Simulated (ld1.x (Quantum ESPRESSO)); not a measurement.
## Building the ultrasoft potential for P (Z = 15) (LDA (PZ), scalar-relativistic).

The input file (ld1.x (Quantum ESPRESSO) 7.5):

```
&input
   title='P', zed=15., rel=1, dft='PZ', iswitch=3,
   config='[Ne] 3s2 3p3 3d-2',
   nld=3, rlderiv=2.35, eminld=-3.0, emaxld=5.0, deld=0.02
 /
 &inputp
   pseudotype=3, tm=.true., lloc=-1, rcloc=1.70,
   nlcc=.true., rcore=1.25,
   which_augfun='PSQ', rmatch_augfun=1.05,
   file_pseudopw='P.UPF', file_wfcaegen='ae.wfc', file_wfcncgen='nc.wfc', file_beta='beta', file_chi='chi', file_wfcusgen='us.wfc'
 /
6
3S  1  0   2.00   0.00  0.95  1.30  0.0
3S  1  0   0.00   3.20  0.95  1.30  0.0
3P  2  1   3.00   0.00  1.50  2.05  0.0
3P  2  1   0.00   4.95  1.50  2.05  0.0
3D  3  2  -2.00  -0.05  2.05  2.15  0.0
3D  3  2  -2.00   1.95  2.05  2.15  0.0
 &test
   configts(1)='3s2 3p3'
 /
```

Command:

```bash
ld1.x < P.in > P.out
```

Resulting log (shortened: banner, matrices, multipoles, cross overlaps and the repeated all-electron block are left out):

```
Program LD1 v.7.5
     --------------------------- All-electron run ----------------------------

     P
     scalar relativistic calculation

     atomic number is 15.00
     dft =PZ   lsd =0 sic =0 latt =0  beta=0.20 tr2=1.0E-14
     Exchange-correlation= PZ
                           (   1   1   0   0   0   0   0)
     mesh =1147 r(mesh) = 101.18493 a.u. xmin = -7.00 dx = 0.01250
     1 Ry =  13.60569312 eV, c = 137.03599908

     n l     nl                  e(Ry)          e(Ha)          e(eV)
     1 0     1S 1( 2.00)      -152.5886       -76.2943     -2076.0737
     2 0     2S 1( 2.00)       -12.7258        -6.3629      -173.1430
     2 1     2P 1( 6.00)        -9.1517        -4.5758      -124.5148
     3 0     3S 1( 2.00)        -1.0305        -0.5153       -14.0211
     3 1     3P 1( 3.00)        -0.4118        -0.2059        -5.6027

     final scf error:  8.3E-15 reached in  24 iterations

     Etot =    -681.573995 Ry,    -340.786998 Ha,   -9273.286620 eV

     Ekin =     683.095653 Ry,     341.547827 Ha,    9293.989829 eV
     Encl =   -1627.779203 Ry,    -813.889602 Ha,  -22147.064314 eV
     Eh   =     306.786442 Ry,     153.393221 Ha,    4174.042178 eV
     Exc  =     -43.676886 Ry,     -21.838443 Ha,    -594.254312 eV

     normalization and overlap integrals

     s(1S/1S) =  1.000000  <r> =   0.1039  <r2> =    0.0145  r(max) =   0.0675
     s(2S/2S) =  1.000000  <r> =   0.5220  <r2> =    0.3251  r(max) =   0.4187
     s(2P/2P) =  1.000000  <r> =   0.4863  <r2> =    0.2972  r(max) =   0.3515
     s(3S/3S) =  1.000000  <r> =   1.8935  <r2> =    4.1843  r(max) =   1.5557
     s(3P/3P) =  1.000000  <r> =   2.3728  <r2> =    6.7910  r(max) =   1.8302

     ------------------------ End of All-electron run ------------------------

     --------------------- Generating US pseudopotential ---------------------

      Generating local potential from pseudized AE potential:
      Matching radius rcloc =   1.7000

      Local pseudo, rcloc= 1.719 Estimated cut-off energy=     8.24 Ry

      Computing core charge for nlcc:

       r > 1.26 : true rho core
       r < 1.26 : rho core = a sin(br)/r    a=   0.95  b=   2.21

      Integrated core pseudo-charge :   0.65
      Wfc-us  3S rcutus= 1.306  Estimated cut-off energy=    24.38 Ry
      Wfc-us  3S rcutus= 1.306  Estimated cut-off energy=    30.65 Ry
      Wfc-us  3P rcutus= 2.048  Estimated cut-off energy=    18.14 Ry
      Wfc-us  3P rcutus= 2.048  Estimated cut-off energy=    38.53 Ry
      Wfc-us  3D rcutus= 2.153  Estimated cut-off energy=    22.77 Ry
      Wfc-us  3D rcutus= 2.153  Estimated cut-off energy=    28.75 Ry

     Q pseudized with Bessel functions
     Expected ecutrho=     331.4449 due to l1=  2   l2=  2

     ------------------- End of pseudopotential generation -------------------

     Computing logarithmic derivative in   2.33548
     Computing logarithmic derivative in   2.33548
     Computing the partial wave expansion
     R is outside the sphere for l=    0 j= 0.00
     R is outside the sphere for l=    0 j= 0.00
     R is outside the sphere for l=    1 j= 0.00
     R is outside the sphere for l=    1 j= 0.00
     R is outside the sphere for l=    2 j= 0.00
     R is outside the sphere for l=    2 j= 0.00

     ---------------------- Testing the pseudopotential ----------------------

     P
     scalar relativistic calculation

     atomic number is 15.00   valence charge is  5.00
     dft =PZ   lsd =0 sic =0 latt =0  beta=0.20 tr2=1.0E-14
     mesh =1147 r(mesh) = 101.18493 xmin = -7.00 dx = 0.01250

     n l     nl             e AE (Ry)        e PS (Ry)    De AE-PS (Ry)
     1 0     3S   1( 2.00)       -1.03053       -1.03054        0.00001
     2 1     3P   1( 3.00)       -0.41179       -0.41179        0.00000

     eps = 4.2E-15  iter =  3

     Etot =    -681.573995 Ry,    -340.786998 Ha,   -9273.286620 eV
     Etotps =   -13.385672 Ry,      -6.692836 Ha,    -182.121347 eV

     Ekin =       5.026890 Ry,       2.513445 Ha,      68.394319 eV
     Encl =     -27.071058 Ry,     -13.535529 Ha,    -368.320508 eV
     Ehrt =      10.435227 Ry,       5.217614 Ha,     141.978499 eV
     Ecxc =      -3.617735 Ry,      -1.808868 Ha,     -49.221795 eV
     (Ecc =      -0.452184 Ry,      -0.226092 Ha,      -6.152280 eV)
     Epseu=       1.841004 Ry,       0.920502 Ha,      25.048139 eV

     ---------------------- End of pseudopotential test ----------------------
```

Generation and configuration tests took about 1.1 s on one core of a shared server CPU.

Transferability test of the new file with ld1.x, input:

```
&input
   title='P', zed=15., rel=1, dft='PZ', iswitch=2,
   config='[Ne] 3s2 3p3 3d-2'
 /
 &test
   file_pseudo='P.UPF', nconf=10,
   configts(1)='3s2 3p3',
   configts(2)='3s2 3p2',
   configts(3)='3s2 3p1',
   configts(4)='3s2 3p0',
   configts(5)='3s0 3p5',
   configts(6)='3s2 3p2.5',
   configts(7)='3s2 3p3.3',
   configts(8)='3s1 3p4',
   configts(9)='3s2 3p3', lsdts(9)=1,
   configts(10)='3s2 3p2', lsdts(10)=1
 /
```

```bash
ld1.x < P.test.in > P.test.out
```

Pseudopotential blocks of its output, shortened (energy terms left out; the distinct warnings before each block abridged to one line each):

```
     ---------------------- Testing the pseudopotential ----------------------

     n l     nl             e AE (Ry)        e PS (Ry)    De AE-PS (Ry)
     1 0     3S   1( 2.00)       -1.03053       -1.03054        0.00001
     2 1     3P   1( 3.00)       -0.41179       -0.41179        0.00000

     eps = 4.2E-15  iter =  3

     Etot =    -681.573995 Ry,    -340.786998 Ha,   -9273.286620 eV
     Etotps =   -13.385672 Ry,      -6.692836 Ha,    -182.121347 eV

     ---------------------- End of pseudopotential test ----------------------

          ---------------------- Testing the pseudopotential ----------------------

     n l     nl             e AE (Ry)        e PS (Ry)    De AE-PS (Ry)
     1 0     3S   1( 2.00)       -1.71439       -1.71409       -0.00029
     2 1     3P   1( 2.00)       -1.05150       -1.05117       -0.00033

     eps = 3.9E-16  iter =  6

     Etot =    -680.852182 Ry,    -340.426091 Ha,   -9263.465844 eV
     Etotps =   -12.663945 Ry,      -6.331972 Ha,    -172.301746 eV
     dEtot_ae =       0.721814 Ry
     dEtot_ps =       0.721727 Ry,   Delta E=       0.000086 Ry

     ---------------------- End of pseudopotential test ----------------------

          ---------------------- Testing the pseudopotential ----------------------

     n l     nl             e AE (Ry)        e PS (Ry)    De AE-PS (Ry)
     1 0     3S   1( 2.00)       -2.50017       -2.49910       -0.00107
     2 1     3P   1( 1.00)       -1.79307       -1.79178       -0.00128

     eps = 1.6E-17  iter =  9

     Etot =    -679.437371 Ry,    -339.718686 Ha,   -9244.216371 eV
     Etotps =   -11.249779 Ry,      -5.624890 Ha,    -153.061041 eV
     dEtot_ae =       2.136624 Ry
     dEtot_ps =       2.135893 Ry,   Delta E=       0.000731 Ry

     ---------------------- End of pseudopotential test ----------------------

          BEWARE! Errors in PS-KS equations
     Warning: n=1, l=0 expected 0 nodes, found 1
     Warning: n=2, l=1 expected 0 nodes, found 1
     ---------------------- Testing the pseudopotential ----------------------

     n l     nl             e AE (Ry)        e PS (Ry)    De AE-PS (Ry)
     1 0     3S   1( 2.00)       -3.36238       -3.36238        0.00000
     2 1     3P   1( 0.00)       -2.61283       -2.61283        0.00000

     eps = 3.1E-30  iter =  3

     Etot =    -677.240161 Ry,    -338.620080 Ha,   -9214.321795 eV
     Etotps =    -7.176952 Ry,      -3.588476 Ha,     -97.647405 eV
     dEtot_ae =       4.333835 Ry
     dEtot_ps =       6.208720 Ry,   Delta E=      -1.874886 Ry

     ---------------------- End of pseudopotential test ----------------------

          ---------------------- Testing the pseudopotential ----------------------

     n l     nl             e AE (Ry)        e PS (Ry)    De AE-PS (Ry)
     1 0     3S   1( 0.00)       -1.12997       -1.12957       -0.00040
     2 1     3P   1( 5.00)       -0.48998       -0.49000        0.00002

     eps = 3.4E-15  iter =  9

     Etot =    -680.314501 Ry,    -340.157251 Ha,   -9256.150329 eV
     Etotps =   -12.126545 Ry,      -6.063273 Ha,    -164.990056 eV
     dEtot_ae =       1.259494 Ry
     dEtot_ps =       1.259127 Ry,   Delta E=       0.000367 Ry

     ---------------------- End of pseudopotential test ----------------------

          ---------------------- Testing the pseudopotential ----------------------

     n l     nl             e AE (Ry)        e PS (Ry)    De AE-PS (Ry)
     1 0     3S   1( 2.00)       -1.35757       -1.35747       -0.00010
     2 1     3P   1( 2.50)       -0.71699       -0.71687       -0.00012

     eps = 1.1E-16  iter =  6

     Etot =    -681.293153 Ry,    -340.646577 Ha,   -9269.465571 eV
     Etotps =   -13.104837 Ry,      -6.552418 Ha,    -178.300385 eV
     dEtot_ae =       0.280842 Ry
     dEtot_ps =       0.280836 Ry,   Delta E=       0.000006 Ry

     ---------------------- End of pseudopotential test ----------------------

          ---------------------- Testing the pseudopotential ----------------------

     n l     nl             e AE (Ry)        e PS (Ry)    De AE-PS (Ry)
     1 0     3S   1( 2.00)       -0.85164       -0.85168        0.00004
     2 1     3P   1( 3.30)       -0.24540       -0.24543        0.00004

     eps = 1.5E-17  iter =  6

     Etot =    -681.672217 Ry,    -340.836109 Ha,   -9274.623002 eV
     Etotps =   -13.483906 Ry,      -6.741953 Ha,    -183.457889 eV
     dEtot_ae =      -0.098222 Ry
     dEtot_ps =      -0.098234 Ry,   Delta E=       0.000012 Ry

     ---------------------- End of pseudopotential test ----------------------

          ---------------------- Testing the pseudopotential ----------------------

     n l     nl             e AE (Ry)        e PS (Ry)    De AE-PS (Ry)
     1 0     3S   1( 1.00)       -1.08248       -1.08230       -0.00018
     2 1     3P   1( 4.00)       -0.45253       -0.45254        0.00001

     eps = 3.7E-16  iter =  9

     Etot =    -680.949551 Ry,    -340.474776 Ha,   -9264.790627 eV
     Etotps =   -12.761304 Ry,      -6.380652 Ha,    -173.626389 eV
     dEtot_ae =       0.624444 Ry
     dEtot_ps =       0.624368 Ry,   Delta E=       0.000076 Ry

     ---------------------- End of pseudopotential test ----------------------

          ---------------------- Testing the pseudopotential ----------------------

     n l     nl             e AE (Ry)        e PS (Ry)    De AE-PS (Ry)
     1 0     3S   1( 1.00)       -1.08304       -1.08597        0.00293
     2 1     3P   1( 3.00)       -0.45936       -0.46034        0.00097
     1 0     3S   2( 1.00)       -0.91190       -0.90425       -0.00765  !
     2 1     3P   2( 0.00)       -0.30668       -0.30266       -0.00402

     eps = 2.0E-15  iter = 11

     Etot =    -681.684973 Ry,    -340.842487 Ha,   -9274.796550 eV
     Etotps =   -13.500630 Ry,      -6.750315 Ha,    -183.685423 eV
     dEtot_ae =      -0.110978 Ry
     dEtot_ps =      -0.114957 Ry,   Delta E=       0.003980 Ry

     ---------------------- End of pseudopotential test ----------------------

          ---------------------- Testing the pseudopotential ----------------------

     n l     nl             e AE (Ry)        e PS (Ry)    De AE-PS (Ry)
     1 0     3S   1( 1.00)       -1.76627       -1.76924        0.00297
     2 1     3P   1( 2.00)       -1.09958       -1.10086        0.00128
     1 0     3S   2( 1.00)       -1.62942       -1.62306       -0.00635  !
     2 1     3P   2( 0.00)       -0.97279       -0.96885       -0.00394

     eps = 7.1E-15  iter =  6

     Etot =    -680.914121 Ry,    -340.457061 Ha,   -9264.308578 eV
     Etotps =   -12.728537 Ry,      -6.364268 Ha,    -173.180565 eV
     dEtot_ae =       0.659874 Ry
     dEtot_ps =       0.657135 Ry,   Delta E=       0.002739 Ry

     ---------------------- End of pseudopotential test ----------------------
```
